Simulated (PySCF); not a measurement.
Compound: CH6AsGeN.
SMILES: `C=[N][GeH2][AsH2]`

The closed-shell SCF was solved with PySCF and density fitting under several settings on one GFN2-xTB geometry (grid level 2 and gas phase unless stated).

| settings | basis functions | SCF cycles | E (Eh) | HOMO (eV) | LUMO (eV) | dipole (D) |
| --- | --- | --- | --- | --- | --- | --- |
| PBE0/pcSseg-1 | 146 | 12 | -4408.2054 | -6.75 | -0.53 | 1.55 |
| PBE0/def2-SVPD | 164 | 12 | -4408.0729 | -6.74 | -0.62 | 1.54 |
| LDA/3-21G | 74 | 12 | -4380.7040 | -5.18 | -1.45 | 1.44 |
| LDA/def2-SVPD, IEF-PCM benzene | 164 | 13 | -4401.4582 | -5.59 | -1.95 | 1.71 |
| LC-wPBE/pcSseg-1 | 146 | 13 | -4408.2278 | -9.31 | 1.94 | 1.66 |
| WP04/6-31G* | 104 | 12 | -4433.9340 | -7.67 | -2.35 | 1.59 |

Estimate the rows for these settings: (1) HF/pcSseg-1; (2) wB97X-D/pcseg-1.

```json
{"settings": "HF/pcSseg-1", "basis functions": "146", "SCF cycles": "11", "E (Eh)": "-4404.8290", "HOMO (eV)": "-9.65", "LUMO (eV)": "3.20", "dipole (D)": "1.89"}
{"settings": "wB97X-D/pcseg-1", "basis functions": "112", "SCF cycles": "12", "E (Eh)": "-4408.9084", "HOMO (eV)": "-8.53", "LUMO (eV)": "1.37", "dipole (D)": "1.60"}
```

Over all rows, what range does the HOMO–LUMO gap span?

From 3.64 eV (LDA/def2-SVPD, IEF-PCM benzene) to 12.85 eV (HF/pcSseg-1). The functional of the narrowest has no exact exchange, that of the widest 100 % exact exchange.

Compare two rows with the functional PBE0: PBE0/pcSseg-1 and PBE0/def2-SVPD. Which energy is lower, and by how much?

PBE0/pcSseg-1 (146 functions) lies 0.1325 Eh or 83 kcal/mol below PBE0/def2-SVPD (164 functions). The smaller set gives the lower energy; the two sets aren't nested, so the variational bound doesn't order them by size.

wB97X-D ran without the empirical dispersion term, which would shift the total energy alone. Cycle counts include a coarse-grid stage where the run had one. All basis functions are spherical, in the Pople sets too. WP04 was designed for NMR shieldings or shifts; total energies of different functionals aren't comparable. The structure is a single GFN2-xTB conformer; no vibrational corrections.

Shape of the structure used: `[CH2:1]=[N:2][GeH2:3][AsH2:4]`: C1–N2–Ge3–As4 -1°, H–As4–Ge3–N2 -70°, H–As4–Ge3–N2 19°.

Run times: 8 timed runs behind this (inputs of 10 atoms) took 4.1 to 19 s of wall time each (median 12 s), on one thread of Arm Neoverse V2. For example: LDA/3-21G indirect spin-spin coupling, 4.1 s; LDA/def2-SVPD indirect spin-spin coupling, 5.3 s; WP04/6-31G* NMR shielding, 11 s; wB97X-D/pcseg-1 indirect spin-spin coupling, 13 s; TDDFT PBE0/def2-SVPD, 18 s; LC-wPBE/pcSseg-1 NMR shielding, 19 s. Each time covers all that its run computed. The hosts were shared with other jobs.
